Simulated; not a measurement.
Calculated with an electronic-structure code (gas phase, PBE0-D4/def2-TZVP geometries, no zero-point term in ΔE). CBS: MP2 limit from def2 TZ/QZ plus the TZ coupled-cluster correction, frozen cores. This one scheme is used for every species. DFT in def2-TZVPP. One conformer a species, not always the lowest. Close contacts that the SMILES don't draw, and that count in the energies: H···Al 2.01 Å in `[AlH2][S][AlH][SiH3]`.

`C[SiH2][AlH][S][AlH2]` + SiH₄ → `[AlH2][S][AlH][SiH3]` + `C[SiH3]`  (formal exchange of groups at the Al–Si bond)

Problem. Is it downhill or uphill in electronic energy at CCSD(T)/CBS, and by how much? (An estimate is asked.)

Solution. The program gave: Downhill: ΔE = -8.9 kJ/mol.

Problem. What do these levels give: B97M-V, BHLYP-D4, ωB97M-V, RPA@PBE/def2-TZVPP, HF/CBS(def2), MP2/CBS(def2)? (Best estimate.)

Solution. The program gave: B97M-V -12.6, BHLYP-D4 -4.0, ωB97M-V -11.7, RPA@PBE/def2-TZVPP -4.7, HF/CBS(def2) 6.9, MP2/CBS(def2) -9.0 kJ/mol.

Largest T1 diagnostic among the species: 0.013.

In def2-TZVPP, CCSD(T) changes the Hartree–Fock value by −14.7 kJ/mol (the triples alone add −2.1 kJ/mol) and MP2 changes it by −14.7 kJ/mol. At CCSD(T), def2-SVP lies +7.1 kJ/mol from the extrapolated value and def2-TZVPP +1.6 kJ/mol. Leaving LDA and LC-ωPBE aside and taking each functional with its dispersion term where it has one, the values, not all of them listed here, spread over 11.9 kJ/mol, from r2SCAN-D4 to BLYP-D4. LDA lies −9.4 kJ/mol from PBE without D4.

Wall times of runs on species here (5 to 13 atoms): BLYP-D4/def2-TZVPP single point (4 runs), 0.5 to 6 s each; PBE0-D4/def2-TZVPP single point (4 runs), 0.45 to 8.5 s each; wB97M-V/def2-TZVPP single point (4 runs), 2.2 to 29 s each; CCSD(T)/def2-TZVPP single point (4 runs), 1 s to 13 min each. They ran on 2 to 4 threads of Arm Neoverse V1 or Arm Neoverse V2 (where recorded). Some hosts were shared with other jobs. The program was a development build.
